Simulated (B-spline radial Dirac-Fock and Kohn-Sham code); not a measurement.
X-ray scattering factor of Hs⁷⁶⁺

System: hassium as Hs⁷⁶⁺, 1s2 2s2 2p6 3s2 3p6 3d10 4s2 4p2 (predicted ground configuration).

Calculated with an atomic code on a B-spline grid, using configuration-average Dirac-Fock orbitals. f₀ is the Fourier transform of the spherical electron density, S the Waller-Hartree incoherent function, and s = sin θ/λ.

| s (Å⁻¹) | f₀ | S |
| --- | --- | --- |
| 0 | 32.000 | 0.000 |
| 0.05 | 31.990 | 0.010 |
| 0.1 | 31.961 | 0.042 |
| 0.15 | 31.913 | 0.093 |
| 0.2 | 31.845 | 0.165 |
| 0.25 | 31.759 | 0.257 |
| 0.3 | 31.654 | 0.368 |
| 0.35 | 31.531 | 0.497 |
| 0.4 | 31.390 | 0.644 |
| 0.45 | 31.231 | 0.808 |
| 0.5 | 31.056 | 0.987 |
| 0.6 | 30.657 | 1.389 |
| 0.7 | 30.198 | 1.840 |
| 0.8 | 29.685 | 2.332 |
| 0.9 | 29.123 | 2.856 |
| 1 | 28.520 | 3.403 |
| 1.1 | 27.881 | 3.964 |
| 1.2 | 27.213 | 4.533 |
| 1.4 | 25.815 | 5.672 |
| 1.6 | 24.374 | 6.786 |
| 1.8 | 22.931 | 7.857 |
| 2 | 21.517 | 8.877 |
| 2.5 | 18.247 | 11.211 |
| 3 | 15.455 | 13.267 |
| 3.5 | 13.130 | 15.081 |
| 4 | 11.207 | 16.687 |
| 5 | 8.365 | 19.443 |
| 6 | 6.615 | 21.729 |

f₀ starts at the number of electrons, 32, and has fallen to half at s ≈ 2.90 Å⁻¹. The sum of ⟨r²⟩ over the electrons is 0.5272 bohr².
